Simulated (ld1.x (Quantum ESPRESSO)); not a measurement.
# Configuration tests for vanadium (V) (ultrasoft)

ld1.x (Quantum ESPRESSO) 7.5 input, shortened:

```
&input
   title='V', zed=23., rel=2, dft='PZ', iswitch=3,
   config='[Ar] 3d3 4s1 4p1', rel_dist='average'
 /
 &inputp
   pseudotype=3, tm=.true., lloc=-2, rcloc=2.35,
   nlcc=.true., new_core_ps=.true., rcore=1.00
 /
6
4S  1  0   1.00   0.00  2.50  3.05  0.0
4S  1  0   0.00   1.90  2.50  3.05  0.0
4P  2  1   1.00   0.00  2.00  2.80  0.0
4P  2  1   0.00   1.55  2.00  2.80  0.0
3D  3  2   3.00   0.00  1.05  1.25  0.0
3D  3  2   0.00   1.65  1.05  1.25  0.0
 &test
   configts(1)='3d3 4s1 4p1'
 /
```

Open shells are filled in proportion to 2j + 1 (rel_dist='average').

Energies are relative to the spin-unpolarised reference configuration 3d3 4s1 4p1; without spin polarisation the order of configurations can differ from experiment.

| valence configuration | charge | ΔE all-electron (eV) | error AE − PS (meV) |
| --- | --- | --- | --- |
| 3d3 4s2 4p0 | 0 | -3.408 | -2.3 |
| 3d3 4s1 4p0 | +1 | 4.533 | +2.3 |
| 3d3 4s0 4p0 | +2 | 19.078 | -22 |
| 3d4 4s0 4p0 | +1 | 3.970 | -210 |
| 3d2 4s0 4p0 | +3 | 48.236 | -382 |
| 3d4 4s1 4p0 | 0 | -2.867 | -108 |
| 3d1 4s0 4p0 | +4 | 94.367 | -2302 |

A Bessel basis up to 400 Ry misses an occupied level by 0.15 Ry, so cutoffs and ghosts were not judged.

Timing: the calculation behind this took 1.6 s (wall time) on one thread (processor not recorded).
